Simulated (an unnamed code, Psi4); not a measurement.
Psi4 was given this input:
```
memory 2 GB

molecule mol {
0 1
Al    1.598550   -0.030573    0.004640
Al   -1.613369    0.001555    0.004729
Cl    0.007310    1.527782   -0.003867
C     2.389943   -0.031380    1.827676
H     3.011982   -0.915116    2.000758
H     1.655908   -0.009313    2.641937
H     3.048602    0.828156    1.986199
C     2.391369   -0.040965   -1.817664
H     3.037697   -0.909686   -1.976288
H     3.026068    0.833939   -1.989833
H     1.657377   -0.052052   -2.632178
Cl   -0.022529   -1.556797    0.011291
C    -2.405116    0.017061    1.827479
H    -3.052917   -0.848742    1.996461
H    -3.038505    0.894836    1.988878
H    -1.671458    0.014529    2.642337
C    -2.410442   -0.002960   -1.815679
H    -3.061301   -0.869066   -1.970917
H    -1.680285   -0.017792   -2.633478
H    -3.042230    0.874391   -1.985472
}

set {
  basis sto-3g
  reference rks
  scf_type pk
  puream true
  d_convergence 1e-8
  dft_radial_points 99
  dft_spherical_points 590
}

energy('wb97x')
print_variables()
```

**Question.** Give the equivalent unnamed-code input.

**Answer.** This is not unique; one that fits is 
Unnamed-code input:
```yaml
crystal:
  periodic: [false, false, false]
  atoms:
    - {symbol: Al, position_ang: [1.59855021, -0.03057342, 0.00463973]}
    - {symbol: Al, position_ang: [-1.61336897, 0.00155528, 0.00472869]}
    - {symbol: Cl, position_ang: [0.00730989, 1.52778200, -0.00386661]}
    - {symbol: C, position_ang: [2.38994334, -0.03138009, 1.82767589]}
    - {symbol: H, position_ang: [3.01198163, -0.91511633, 2.00075804]}
    - {symbol: H, position_ang: [1.65590790, -0.00931276, 2.64193694]}
    - {symbol: H, position_ang: [3.04860191, 0.82815613, 1.98619874]}
    - {symbol: C, position_ang: [2.39136942, -0.04096536, -1.81766362]}
    - {symbol: H, position_ang: [3.03769748, -0.90968650, -1.97628823]}
    - {symbol: H, position_ang: [3.02606840, 0.83393915, -1.98983279]}
    - {symbol: H, position_ang: [1.65737695, -0.05205210, -2.63217812]}
    - {symbol: Cl, position_ang: [-0.02252944, -1.55679699, 0.01129102]}
    - {symbol: C, position_ang: [-2.40511627, 0.01706090, 1.82747850]}
    - {symbol: H, position_ang: [-3.05291727, -0.84874171, 1.99646093]}
    - {symbol: H, position_ang: [-3.03850518, 0.89483573, 1.98887797]}
    - {symbol: H, position_ang: [-1.67145784, 0.01452920, 2.64233703]}
    - {symbol: C, position_ang: [-2.41044237, -0.00295990, -1.81567932]}
    - {symbol: H, position_ang: [-3.06130128, -0.86906598, -1.97091707]}
    - {symbol: H, position_ang: [-1.68028514, -0.01779180, -2.63347751]}
    - {symbol: H, position_ang: [-3.04222996, 0.87439109, -1.98547169]}
basis:
  gaussian:
    orbitals: STO-3G
hamiltonian:
  xc: {name: wB97X}
accuracy: high
```

Both were run: Psi4 gave -1547.472899 Eh and the unnamed code -1547.472867 Eh, 0.031 mEh apart.
